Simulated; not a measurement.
Reaction (formal exchange of groups at the Si–Sn bond): `Cl[SiH2][SnH3]` + CH₃OH → `OC[SiH2]Cl` + `[SnH4]`

Computed with an electronic-structure code on PBE0-D4/def2-TZVP structures; ΔE is electronic, products minus reactants. CCSD(T)/CBS is the MP2 limit (def2-TZVPP, def2-QZVPP) plus CCSD(T) − MP2 in def2-TZVPP, frozen cores. This one scheme is used for every species. DFT in def2-TZVPP. Elements past krypton have def2 core potentials. For Sn outer-core shells are correlated without core-valence functions, which leaves a few kJ/mol of doubt a bond. One conformer a species, not always the lowest.

Task: Is it downhill or uphill in electronic energy at CCSD(T)/CBS, and by how much? (An estimate is asked.)

Result: The calculation gave: Uphill: ΔE = +8.8 kcal/mol.

Task: What do these levels give: r2SCANh-D4, B2PLYP, BLYP, LC-ωPBE, MP2/def2-TZVPP, HF/CBS(def2)? (Estimate.)

Result: Computed: r2SCANh-D4 7.6, B2PLYP 7.7, BLYP 8.2, LC-ωPBE 7.2, MP2/def2-TZVPP 7.6, HF/CBS(def2) 7.9 kcal/mol.

Largest T1 diagnostic among the species: 0.013.

At CCSD(T), def2-SVP lies −1.9 kcal/mol from the extrapolated value and def2-TZVPP −1.6 kcal/mol. Leaving LDA and LC-ωPBE aside and taking each functional with its dispersion term where it has one, the values, not all of them listed here, spread over 3.3 kcal/mol, from B97M-V to HSE06-D4. LDA lies −2.5 kcal/mol from PBE without D4.

Wall-clock times of runs on species here (5 to 9 atoms): CCSD(T)/def2-SVP single point (4 runs), 0.55 to 3.6 s each; PBE0-D4/def2-TZVP vibrational analysis (4 runs), 22 s to 2.5 min each. They ran on 2 threads of AMD EPYC 7R13 or Arm Neoverse V1 (where recorded). Some hosts were shared, so the times are rough. The program was a development build.
